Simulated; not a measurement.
C2H2FNSe (`FC1([SeH])C=N1`). Charge 0, multiplicity 1.

```xyz
7

F    -0.654   -1.066    1.037
C     0.052   -0.147    0.325
Se   -0.441    1.659    0.779
C     0.700   -0.567   -0.863
N     1.473   -0.453    0.128
H    -1.866    1.436    0.498
H     0.736   -0.863   -1.904
```

Question: List the harmonic frequencies (cm⁻¹, unscaled) at PBE0-D4/def2-TZVP. (An estimate is asked.)

Answer: The calculation gave: 145, 267, 313, 336, 485, 581, 770, 845, 909, 1037, 1083, 1365, 1727, 2444, 3237.

Question: Is this a minimum?

Answer: Yes, all 15 modes are real.

Question: Give the ideal-gas thermochemistry at 298.15 K and 1 bar (rigid rotor, harmonic oscillator; point group C1, symmetry number 1).

Answer: Zero-point energy 93.0 kJ/mol; H(298) − E = 109.7 kJ/mol; entropy 319.4 J/(mol·K), of which translation 170.3, rotation 112.2, vibration 36.9; G(298) − E = 14.4 kJ/mol.

Wall-clock times of runs on this molecule (7 atoms): PBE0-D4/def2-TZVP relaxation, 24 s; PBE0-D4/def2-TZVP vibrational analysis, 86 s. They ran on 4 threads of Arm Neoverse V1 (where recorded). Some hosts were shared, so the times are rough. The program was a development build.
